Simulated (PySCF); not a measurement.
Compound: B(H2O)Me3, C3H11BO.
Z-matrix (Å and degrees, PBE0-D3(BJ)/def2-SVP geometry), rows numbered from 1:
```
B 
O   1  1.8071
H   2  0.9669  1  105.83
H   2  0.9670  1  105.56  3  -111.61
C   1  1.6091  2  101.87  3    55.57
H   5  1.1039  1  108.54  2   179.44
H   5  1.1056  1  114.02  2    61.89
H   5  1.1053  1  114.18  2   -62.83
C   1  1.6018  2  100.94  3   -64.37
H   9  1.1038  1  108.70  2  -179.13
H   9  1.1051  1  113.91  2    63.09
H   9  1.1025  1  113.11  2   -60.83
C   1  1.6015  2  101.01  3   175.40
H  13  1.1025  1  113.19  2    60.58
H  13  1.1052  1  113.96  2   -63.38
H  13  1.1037  1  108.61  2   178.89
```

Method: PySCF 2.14.0, delta-SCF UKS SCAN, pcX-2 on the ionised atom, pcseg-1 elsewhere, spin-free X2C. Every row has its own mixed basis.

```tsv
ionised atom	basis functions	E(ground) (Eh)	binding energy (eV)
B1	156	-221.00208	194.709
C5	156	-221.00530	289.444
O2	156	-221.03312	541.144
```

Q: Fill in the total energy of each core-ionised state.

A: With binding energy = E(ionised) − E(ground) and 27.2114 eV a hartree:

```
atom  binding energy (Eh)  E(ionised) (Eh)
  B1               7.1554        -213.8467
  C5              10.6369        -210.3684
  O2              19.8867        -201.1464
```

Q: How much do the ground-state energies differ, and what would follow from using one of them for all holes?

A: They run from -221.0331 Eh (core basis on O2) to -221.0021 Eh (on B1), 0.0310 Eh or 0.84 eV apart, for one and the same state in different bases and grids. Pairing the ion of B1 with the ground state of O2 would put its binding energy 0.84 eV too high.

Only 1s holes are shown. One atom of each set of topologically equivalent atoms was ionised and stands for the set; in this conformer not all members are related by symmetry, and their own values weren't computed. Geometry: PBE0-D3(BJ)/def2-SVP; no solvent, vibrations or thermal averaging.

Time: 24 s of wall time; peak memory 0.55 GiB. Hardware: Arm Neoverse V1, one thread (shared host).
